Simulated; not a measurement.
Cost and result for the atomization energy of C$_{3}$H$_{5}$BrSi, SMILES `[SiH3]C#CCBr` (10 atoms, 9 bonds).

```xyz
10

Si   -0.247   -2.262    0.129
C     0.012   -0.462    0.050
C     0.178    0.734   -0.005
C     0.390    2.153   -0.064
Br   -1.183    3.097   -0.746
H    -1.387   -2.559    1.030
H    -0.537   -2.779   -1.231
H     0.982   -2.907    0.653
H     0.585    2.574    0.921
H     1.206    2.411   -0.738
```

Total charge 0; spin multiplicity 1. Correlated methods include outer-core shells of Br, which these sets cover unevenly. Scalar relativity is left out up to krypton. Geometry: relaxed with PBE0-D4/def2-TZVP. Program: an electronic-structure code. All runs use 4 threads of an Arm Neoverse V1 on a shared host. Times are those of one run each, without the atoms' runs, and a repeat can differ threefold. Electronic energies, without spin–orbit coupling; frozen cores. CCSD(T)/CBS adds CCSD(T) − MP2 in def2-TZVPP to the MP2 limit, and its time is that of the two runs behind it. T1 = 0.010. With those shells the extrapolation isn't a true limit. B3LYP takes the VWN-RPA correlation (the form of Gaussian; ORCA's B3LYP/G).

CCSD(T)/CBS is a level of theory with its own doubt, some kJ/mol a heavy atom from the limit and from the frozen cores, so smaller differences don't rank the functionals.

| level | functions | wall time | atomization (kJ/mol) | difference from CCSD(T)/CBS | per bond |
| --- | --- | --- | --- | --- | --- |
| PBE-D4/def2-TZVPP (with forces) | 253 | 2.8 s | 3795.5 | 80.9 | 9.0 |
| PBE0-D4/def2-TZVPP | 253 | 4.1 s | 3730.0 | 15.4 | 1.7 |
| r2SCAN-D4/def2-TZVPP (with forces) | 253 | 6 s | 3726.2 | 11.6 | 1.3 |
| B3LYP-D4/def2-TZVPP (with forces) | 253 | 6.5 s | 3709.9 | -4.7 | -0.5 |
| B2PLYP/def2-TZVPP | 253 | 7.5 s | 3680.1 | -34.5 | -3.8 |
| ωB97X-V/def2-TZVPP | 253 | 10 s | 3712.4 | -2.2 | -0.2 |
| ωB97M-V/def2-TZVPP (with forces) | 253 | 15 s | 3712.2 | -2.4 | -0.3 |
| MP2/def2-QZVPP | 480 | 32 s | 3752.4 | 37.8 | 4.2 |
| CCSD(T)/def2-TZVPP | 253 | 4.1 min | 3617.9 | -96.7 | -10.7 |
| CCSD(T)/CBS(def2) | – | 4.6 min | 3714.6 | 0.0 | 0.0 |

In def2-TZVPP, CCSD(T) changes the Hartree–Fock value by +890.3 kJ/mol (the triples alone add +64.6 kJ/mol) and MP2 changes it by +967.9 kJ/mol; breaking electron pairs costs correlation energy, which Hartree–Fock lacks. The D4 term adds +34.3 kJ/mol with B3LYP and +18.0 kJ/mol with PBE0; it sums over pairs of atoms, weighted by their polarisabilities, and B3LYP, whose exchange is more repulsive, gets the larger term. From PBE to PBE0 (25 % exact exchange), in def2-TZVPP and without D4, the atomization energy moves by −62.3 kJ/mol: exact exchange takes away binding that semilocal exchange gives to molecules.
